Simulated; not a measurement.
`O=C[SiH2][SiH2]F` + acetylene → `C#C[SiH2]C=O` + `F[SiH3]`  (formal exchange of groups at the Si–Si bond)

Isolated molecules relaxed with PBE0-D4/def2-TZVP; ΔE leaves out vibrations. CCSD(T)/CBS adds triple-zeta CCSD(T) − MP2 to the extrapolated MP2 energy (def2 sets, frozen cores). This one scheme is used for every species. Functionals use def2-TZVPP. Each species was taken in one conformer, which may not be the lowest.

`O=C[SiH2][SiH2]F`:

```xyz
10

O     1.159   -1.788   -0.604
C     1.330   -0.696   -1.088
Si    0.270    0.801   -0.490
Si   -1.140   -0.129    1.140
F    -2.095    1.021    1.730
H     2.104   -0.564   -1.879
H    -0.457    1.367   -1.660
H     1.185    1.851    0.037
H    -0.350   -0.684    2.266
H    -2.005   -1.180    0.550
```

`C#C`:

```xyz
4

C    -0.495    0.335   -0.037
C     0.495   -0.335    0.037
H    -1.374    0.931   -0.102
H     1.374   -0.931    0.102
```

`C#C[SiH2]C=O`:

Cartesian coordinates in Å:
```
C -1.847 0.471 -1.567
C -1.137 0.395 -0.594
Si -0.008 0.238 0.825
C 1.581 -0.708 0.268
O 2.474 -0.907 1.050
H -2.479 0.542 -2.422
H 0.398 1.577 1.313
H -0.650 -0.538 1.911
H 1.668 -1.070 -0.783
```

`F[SiH3]`:

Cartesian coordinates in Å:
```
F 0.110 -1.298 0.857
Si -0.003 0.034 -0.022
H -0.791 -0.276 -1.238
H 1.366 0.469 -0.386
H -0.682 1.071 0.789
```

(1) Is it downhill or uphill in electronic energy at CCSD(T)/CBS, and by how much? (An estimate is asked.)

(2) What do these levels give: ωB97X-V, B2PLYP, SCS-MP2/def2-TZVPP, CCSD/def2-TZVPP, HF/CBS(def2), CCSD/CBS(def2)? (Estimate.)

Largest T1 diagnostic among the species: 0.015.

## Answers

(1) The calculation gave: Downhill: ΔE = -42.2 kJ/mol.

(2) The calculation gave: ωB97X-V -38.1, B2PLYP -47.6, SCS-MP2/def2-TZVPP -54.4, CCSD/def2-TZVPP -44.2, HF/CBS(def2) -55.7, CCSD/CBS(def2) -42.7 kJ/mol.

The D4 term adds +3.6 kJ/mol with B3LYP and +2.0 kJ/mol with PBE0; it sums over pairs of atoms, weighted by their polarisabilities, and B3LYP, whose exchange is more repulsive, gets the larger term.

B3LYP here is the variant with VWN-RPA as its local correlation; programs differ in this.

Wall times of runs on species here (4 to 10 atoms): PBE0-D4/def2-TZVPP single point (4 runs), 0.4 to 4.1 s each on 2 to 4 threads; wB97X-V/def2-TZVPP single point (4 runs), 0.85 to 12 s each on 2 to 4 threads; PBE0-D4/def2-TZVP vibrational analysis (3 runs), 6 s to 3.2 min each on 2 threads; PBE0-D4/def2-TZVP relaxation (4 runs), 2.4 to 33 s each on 2 to 4 threads; CCSD(T)/def2-TZVPP single point (4 runs), 1.1 s to 2.4 min each on 2 to 4 threads. The processor was Arm Neoverse V1 (where recorded). Some hosts were shared, so the times are rough. The program was a development build.
